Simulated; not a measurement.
Question: Spin polarisation of the 5f4 shell in Np. Start: [Rn] 5f(up 2, down 2) 6d(up 0.5, down 0.5) 7s2; electrons of 5f are moved from spin down to spin up, other shells keep equal spins. Method: scalar-relativistic Kohn-Sham, BLYP, spin-polarised, spherical densities, finite nucleus; Fermi nuclear charge, rms radius of each element as measured or else 0.836 A^(1/3) + 0.57 fm; computed with a radial shooting solver on a logarithmic mesh with Libxc functionals. Estimate the energy gained and the exchange splitting at a moment of 4 Bohr magnetons.

Answer: At moment 4 the spin-polarisation energy is -2.070 eV and the 5f exchange splitting 2.054 eV, that is 0.513 eV per Bohr magneton; E = -I m^2/4 would give I = 0.517 eV.

Cost: of two timed runs behind this, the shorter needed 0.36 s of wall time and the longer 0.42 s, on one thread (processor not recorded).
